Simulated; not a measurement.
Program: an electronic-structure code.

The input (input.yaml):

```yaml
crystal:
  periodic: [false, false, false]
  atoms:
    - { symbol: Si, position_ang: [0.0, 0.0, 0.0] }
    - { symbol: H, position_ang: [0.7956, 0.0, 1.4569] }
    - { symbol: C, position_ang: [2.003, 0.0, 0.5226] }
    - { symbol: H, position_ang: [2.3507, -1.0463, 0.3944] }
    - { symbol: H, position_ang: [2.0515, 0.5276, -0.4528] }
    - { symbol: H, position_ang: [2.655, 0.5187, 1.2561] }
    - { symbol: C, position_ang: [-0.8808, 1.5259, -0.6227] }
    - { symbol: H, position_ang: [-1.9334, 1.2723, -0.8671] }
    - { symbol: H, position_ang: [-0.8624, 2.3106, 0.1622] }
    - { symbol: H, position_ang: [-0.3704, 1.9025, -1.5336] }
    - { symbol: F, position_ang: [-0.7489, -1.2974, -0.5295] }
basis:
  gaussian: { orbitals: "6-31G*" }
hamiltonian:
  xc: pbe
  dispersion: d4
neb:
  order_check: false
  images: 7
  f_tol: 0.05
  max_iterations: 8
  final_atoms:
    - { symbol: Si, position_ang: [0.0, 0.0, 0.0] }
    - { symbol: H, position_ang: [0.7956, 0.0, 1.4569] }
    - { symbol: C, position_ang: [2.003, 0.0, 0.5226] }
    - { symbol: H, position_ang: [2.3507, -1.0463, 0.3944] }
    - { symbol: H, position_ang: [2.0515, 0.5276, -0.4528] }
    - { symbol: H, position_ang: [2.655, 0.5187, 1.2561] }
    - { symbol: C, position_ang: [-0.8808, 1.5259, -0.6227] }
    - { symbol: H, position_ang: [-1.9334, 1.2723, -0.8671] }
    - { symbol: H, position_ang: [-0.8624, 2.3106, 0.1622] }
    - { symbol: H, position_ang: [-0.3704, 1.9025, -1.5336] }
    - { symbol: F, position_ang: [-0.7489, -1.2974, -0.5295] }
  initial_path:
    images:
      - { positions_ang: [[0.0, 0.0, 0.0], [0.7956, 0.0, 1.4569], [2.003, 0.0, 0.5226], [2.3507, -1.0463, 0.3944], [2.0515, 0.5276, -0.4528], [2.655, 0.5187, 1.2561], [-0.8808, 1.5259, -0.6227], [-1.9334, 1.2723, -0.8671], [-0.8624, 2.3106, 0.1622], [-0.3704, 1.9025, -1.5336], [-0.7489, -1.2974, -0.5295]] }
      - { positions_ang: [[0.0, 0.0, 0.0], [0.7956, 0.0, 1.4569], [2.003, 0.0, 0.5226], [2.3507, -1.0463, 0.3944], [2.0515, 0.5276, -0.4528], [2.655, 0.5187, 1.2561], [-0.8808, 1.5259, -0.6227], [-1.9334, 1.2723, -0.8671], [-0.8624, 2.3106, 0.1622], [-0.3704, 1.9025, -1.5336], [-0.7489, -1.2974, -0.5295]] }
      - { positions_ang: [[0.0, 0.0, 0.0], [0.7956, 0.0, 1.4569], [2.003, 0.0, 0.5226], [2.3507, -1.0463, 0.3944], [2.0515, 0.5276, -0.4528], [2.655, 0.5187, 1.2561], [-0.8808, 1.5259, -0.6227], [-1.9334, 1.2723, -0.8671], [-0.8624, 2.3106, 0.1622], [-0.3704, 1.9025, -1.5336], [-0.7489, -1.2974, -0.5295]] }
      - { positions_ang: [[0.0, 0.0, 0.0], [0.7956, 0.0, 1.4569], [2.003, 0.0, 0.5226], [2.3507, -1.0463, 0.3944], [2.0515, 0.5276, -0.4528], [2.655, 0.5187, 1.2561], [-0.8808, 1.5259, -0.6227], [-1.9334, 1.2723, -0.8671], [-0.8624, 2.3106, 0.1622], [-0.3704, 1.9025, -1.5336], [-0.7489, -1.2974, -0.5295]] }
      - { positions_ang: [[0.0, 0.0, 0.0], [0.7956, 0.0, 1.4569], [2.003, 0.0, 0.5226], [2.3507, -1.0463, 0.3944], [2.0515, 0.5276, -0.4528], [2.655, 0.5187, 1.2561], [-0.8808, 1.5259, -0.6227], [-1.9334, 1.2723, -0.8671], [-0.8624, 2.3106, 0.1622], [-0.3704, 1.9025, -1.5336], [-0.7489, -1.2974, -0.5295]] }
      - { positions_ang: [[0.0, 0.0, 0.0], [0.7956, 0.0, 1.4569], [2.003, 0.0, 0.5226], [2.3507, -1.0463, 0.3944], [2.0515, 0.5276, -0.4528], [2.655, 0.5187, 1.2561], [-0.8808, 1.5259, -0.6227], [-1.9334, 1.2723, -0.8671], [-0.8624, 2.3106, 0.1622], [-0.3704, 1.9025, -1.5336], [-0.7489, -1.2974, -0.5295]] }
      - { positions_ang: [[0.0, 0.0, 0.0], [0.7956, 0.0, 1.4569], [2.003, 0.0, 0.5226], [2.3507, -1.0463, 0.3944], [2.0515, 0.5276, -0.4528], [2.655, 0.5187, 1.2561], [-0.8808, 1.5259, -0.6227], [-1.9334, 1.2723, -0.8671], [-0.8624, 2.3106, 0.1622], [-0.3704, 1.9025, -1.5336], [-0.7489, -1.2974, -0.5295]] }
      - { positions_ang: [[0.0, 0.0, 0.0], [0.7956, 0.0, 1.4569], [2.003, 0.0, 0.5226], [2.3507, -1.0463, 0.3944], [2.0515, 0.5276, -0.4528], [2.655, 0.5187, 1.2561], [-0.8808, 1.5259, -0.6227], [-1.9334, 1.2723, -0.8671], [-0.8624, 2.3106, 0.1622], [-0.3704, 1.9025, -1.5336], [-0.7489, -1.2974, -0.5295]] }
      - { positions_ang: [[0.0, 0.0, 0.0], [0.7956, 0.0, 1.4569], [2.003, 0.0, 0.5226], [2.3507, -1.0463, 0.3944], [2.0515, 0.5276, -0.4528], [2.655, 0.5187, 1.2561], [-0.8808, 1.5259, -0.6227], [-1.9334, 1.2723, -0.8671], [-0.8624, 2.3106, 0.1622], [-0.3704, 1.9025, -1.5336], [-0.7489, -1.2974, -0.5295]] }
  n_images: 5
```

Command:

```bash
$ dft run input.yaml --threads 1 --pin off --max-ram 2048MiB --backend cpu --events-out ev --progress --plain --runs-dir out
```

Task: What happens when this is run?

Result: The program refused the input.

```
Error: YAML parse error: error: line 48 column 3: unknown field `n_images`, expected one of images, spring, climbing, order_check, relax_end_points, f_tol, exx_force_gate, max_iterations, max_displacement, density_extrapolation, optimiser, initial_path, freeze_fraction, magnetization_jump, magnetization_bend, levels_near_fermi, parallel_images, constraints, final_atoms
  --> <input>:48:3
   |
46 |       - { positions_ang: [[0.0, 0.0, 0.0], [0.7956, 0.0, 1.4569], […
47 |       - { positions_ang: [[0.0, 0.0, 0.0], [0.7956, 0.0, 1.4569], […
48 |   n_images: 5
   |   ^ unknown field `n_images`, expected one of images, spring, climbing, order_check, relax_end_points, f_tol, exx_force_gate, max_iterations, max_displacement, density_extrapolation, optimiser, initial_path, freeze_fraction, magnetization_jump, magnetization_bend, levels_near_fermi, parallel_images, constraints, final_atoms
```

Time and hardware: the PBE-D4/6-31G* path search behind this (11 atoms in its input) lasted 0.03 s of wall time on one thread of Arm Neoverse V1. The host was shared with other jobs. The program was a development build.
